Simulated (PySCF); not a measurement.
# Ionisation energy of Pu⁸⁶⁺ by level of theory

Pu⁸⁶⁺ [He] 2s2 2p4 (3P) → Pu⁸⁷⁺ [He] 2s2 2p3 (4S), as a difference of total energies. Calculation: PySCF 2.14, in an uncontracted even-tempered set (18 s from 73 bohr⁻², ratio 2.2; 13 p from 95 bohr⁻², ratio 2.2; 5 d from 360 bohr⁻², ratio 2.4; 5 f from 540 bohr⁻², ratio 2.4; 4 g from 820 bohr⁻², ratio 2.4); the spin-free X2C one-electron Hamiltonian (Gaussian nucleus). Correlated levels: nothing frozen; virtual orbitals above 40 to 60 times the deepest correlated orbital energy dropped. The calculations carry no spin-orbit coupling.

| method | ionisation energy (eV) |
| --- | --- |
| UHF | 28645.7 |
| LDA | 28632.9 |
| PBE | 28649.9 |
| PBE0 | 28649.3 |
| r2SCAN | 28654.4 |
| r2SCANh | 28653.7 |
| r2SCAN0 | 28652.7 |
| MP2 (all electrons) | 28647.7 |
| SCS-MP2 (all electrons) | 28647.9 |

Spin-orbit coupling is strong in these open shells (close to jj coupling). The scalar numbers leave it out and a first-order estimate fails, so it can dominate the gap to the real levels.

For this ion Breit and QED terms and the two-electron picture change, all absent here, outweigh the differences among the correlated methods.

For comparison: 27400 ± 240 eV (theoretical estimate listed by NIST; NIST Atomic Spectra Database, ionization energies).
